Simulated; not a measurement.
All-electron atom: Po+ in [Hg] 6p3. Method: scalar-relativistic Kohn-Sham, r2SCAN, spin-unpolarised, spherical densities, finite nucleus; meta-GGA in the generalised Kohn-Sham scheme; Fermi nuclear charge, rms radius 5.5628 fm; computed with a radial shooting solver on a logarithmic mesh with Libxc functionals.

Radial electron density D(r) = 4 pi r^2 rho(r):

| r (bohr) | D(r) (e/bohr) |
|---|---|
| 0.0005988 | 6.597 |
| 0.0008115 | 10.32 |
| 0.0011 | 15.91 |
| 0.001491 | 24.09 |
| 0.00202 | 35.60 |
| 0.002738 | 50.94 |
| 0.003711 | 69.78 |
| 0.005029 | 90.21 |
| 0.006761 | 107.7 |
| 0.009163 | 117.6 |
| 0.01242 | 115.8 |
| 0.01683 | 106.9 |
| 0.02281 | 106.7 |
| 0.03091 | 128.3 |
| 0.0419 | 156.4 |
| 0.05678 | 154.2 |
| 0.07695 | 128.6 |
| 0.1043 | 135.8 |
| 0.1413 | 150.2 |
| 0.1916 | 107.7 |
| 0.2596 | 88.44 |
| 0.3518 | 102.9 |
| 0.4768 | 66.43 |
| 0.6462 | 33.50 |
| 0.8689 | 26.43 |
| 1.178 | 15.98 |
| 1.596 | 7.200 |
| 2.163 | 3.569 |
| 2.931 | 1.565 |
| 3.973 | 0.4068 |
| 5.384 | 0.04797 |
| 7.297 | 0.002008 |

D(r) has 4 maxima, at r = 0.0102, 0.0480, 0.134, 0.341 bohr, and minima at 0.0199, 0.0854, 0.242 bohr, inside which lie 1.87, 10.96, 30.10 electrons.

Run time: the calculation behind this took 0.19 s of wall time on one thread of Arm Neoverse N1. The host was shared, so the time is rough.
